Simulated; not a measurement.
Reactions of CH4BrFSi, SMILES `F[SiH2]CBr`.

Gas-phase electronic energies from the program, PBE0-D4/def2-TZVP geometries. CBS: MP2 limit from def2 TZ/QZ plus the TZ coupled-cluster correction, frozen cores. This one scheme is used for every species, atoms too. For atomizations the MP2-based limit and the directly extrapolated one differ by several kJ/mol either way, and by 10 to 25 for some Ge, Se and Sn compounds, so smaller differences from it don't rank the levels. DFT in def2-TZVPP. Open shells (•) are unrestricted, without spin–orbit coupling. Spin–orbit coupling would lower the free atoms: a little for C, F, Si; clearly for Br. Bonds to Br, Ge are less sure, by a few kJ/mol each and by 10 to 20 or more in all where they break to atoms, as the def2 sets lack core-valence functions. Scalar relativity is left out up to krypton. One conformer a species, not always the lowest. Close contacts that the SMILES don't draw, and that count in the energies: Br···Al 2.84 Å in `[NH2][AlH][CH2]Br`.

| reaction | B2PLYP (kJ/mol) | CCSD(T)/CBS(def2) (kJ/mol) |
| --- | --- | --- |
| `F[SiH2]CBr` + `B[Si](O)(F)OC` → `B[SiH2]CBr` + `CO[Si](O)(F)F` | -26 | -29 |
| `F[SiH2]CBr` + HBr → `BrCBr` + `F[SiH3]` | 63 | 68 |
| `F[SiH2]CBr` + HCl → `Cl[SiH2]CBr` + H–F | 42 | 33 |
| `F[SiH2]CBr` + `N[Si](O)(O)F` → `O[Si](O)(F)N[SiH2]F` + `CBr` | -83 | -81 |
| `F[SiH2]CBr` + `CO[SiH2]S` → `CO[SiH2]S[SiH2]F` + `CBr` | -82 | -84 |
| `F[SiH2]CBr` + GeH₄ → `F[SiH2][GeH3]` + `CBr` | -12 | -10 |
| `F[SiH2]CBr` + `CC([SiH3])Br` → `CC([SiH3])[SiH2]F` + `BrCBr` | 12 | 13 |
| `F[SiH2]CBr` → Br• + C• + F• + 4 H• + Si• | 2688 | 2738 |
| `F[SiH2]CBr` + `[NH2][AlH][C](=O)O[SiH3]` → `O=C(O[SiH3])[SiH2]F` + `[NH2][AlH][CH2]Br` | 7 | 9 |
| `F[SiH2]CBr` + `C[SiH](O)[SiH2]O` → `O[SiH2]CBr` + `C[SiH](F)[SiH2]O` | -3 | -3 |

Largest T1 diagnostic: 0.016, for `[NH2][AlH][C](=O)O[SiH3]`.

Wall times of runs on species here (2 to 14 atoms): PBE0-D4/def2-TZVPP single point (25 runs), 0.15 to 12 s each on 2 to 4 threads, plus one NVIDIA H100 GPU for 2 of the runs; PBE0-D4/def2-TZVP vibrational analysis (18 runs), 1.2 s to 11 min each on 2 to 4 threads, plus one NVIDIA H100 GPU for 2 of the runs. They ran on various AMD EPYC, Arm Neoverse and Intel Xeon processors (where recorded). Some hosts and some GPUs were shared with other jobs. The program was a development build.
